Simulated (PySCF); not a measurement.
Ds⁹²⁺ (darmstadtium, charge +92): Hartree-Fock from Schrödinger to Dirac-Coulomb-Breit

Occupied: 1s1/2, 2s1/2, 2p1/2, 2p3/2, 3s1/2, 3p1/2, 3p3/2. Hartree-Fock calculated with PySCF 2.14 in an uncontracted even-tempered set (16 s from 19 bohr⁻², ratio 2.7; 14 p from 23 bohr⁻², ratio 2.7), Gaussian nucleus throughout. NR is non-relativistic, sf-X2C the spin-free one-electron X2C Hamiltonian, X2C adds the bare one-electron spin-orbit term, X2C-SNSO screens it by Boettger's factors, DC is four-component Dirac-Coulomb, and the Gaunt and Breit terms are added at first order (total energies over the DC spinors, levels after relaxing the spinors in that mean field). QED terms are absent. Levels marked empty are virtual spinors of this ion; the basis has s and p functions only, so 3d, which can lie below the n = 4 levels, is absent.

```csv
Hamiltonian,E (hartree)
NR,-27647.5793
sf-X2C,-32802.2395
X2C,-33118.7483
X2C-SNSO,-33104.4548
DC,-33141.0886
DC+Gaunt,-33073.6866
DC+Breit,-33079.6567
```

```
   level (eV)         NR     sf-X2C        X2C   X2C-SNSO         DC   DC+Gaunt   DC+Breit
        1s1/2  -155233.5  -192364.8  -192100.4  -192112.4  -192528.7  -191522.9  -191590.8
        2s1/2   -35043.7   -46120.5   -46041.0   -46044.5   -46126.0   -45990.1   -46003.0
        2p1/2   -34400.5   -37417.9   -45271.8   -45047.5   -45143.0   -44926.1   -44941.5
        2p3/2   -34400.5   -37417.9   -35130.8   -35168.5   -35212.7   -35098.8   -35115.2
        3s1/2   -14548.1   -17960.2   -17937.2   -17938.2   -17958.6   -17923.6   -17928.0
        3p1/2   -14269.5   -15489.2   -17590.0   -17532.4   -17558.2   -17504.1   -17509.4
        3p3/2   -14269.5   -15489.2   -14845.1   -14855.8   -14866.7   -14836.8   -14842.2
4s1/2 (empty)    -7759.0    -9099.5    -9093.3    -9093.5    -9100.8    -9087.0    -9089.1
4p1/2 (empty)    -7639.3    -8180.1    -8979.4    -8957.6    -8967.5    -8946.7    -8949.2
4p3/2 (empty)    -7639.3    -8180.1    -7936.0    -7940.1    -7943.8    -7932.5    -7934.8
```

Q: How large are the two-electron picture-change error of X2C and the Breit correction in the total energy?

A: X2C-1e lies 22.3402 hartree above Dirac-Coulomb; Gaunt adds 67.4019 and the full Breit term 61.4318 hartree.

| interval (eV) | X2C | X2C-SNSO | DC | DC+Gaunt | DC+Breit |
| --- | --- | --- | --- | --- | --- |
| 2p3/2 − 2p1/2 | 10140 | 9879 | 9930 | 9827 | 9826 |
| 3p3/2 − 3p1/2 | 2745 | 2677 | 2692 | 2667 | 2667 |
| 4p3/2 − 4p1/2 | 1043 | 1018 | 1024 | 1014 | 1014 |

Weight of the small component: 1s1/2 0.197, 2s1/2 0.0488, 2p1/2 0.0492, 2p3/2 0.0381, 3s1/2 0.0187, 3p1/2 0.0187, 3p3/2 0.0156, 4s1/2 0.00924, 4p1/2 0.00932, 4p3/2 0.00772.

Koopmans' value for the highest occupied level at DC+Breit: 14842.2 eV, against an ionisation energy of 14800 ± 400 eV (theoretical estimate listed by NIST; NIST Atomic Spectra Database, ionization energies); the former lacks relaxation, correlation, QED and recoil.

The whole ladder took 65 s of wall time on 1 thread of Neoverse-V2 (shared host), launched as `OMP_NUM_THREADS=1 python relrun3.py TASK.json OUT` (a driver that calls PySCF for each Hamiltonian).
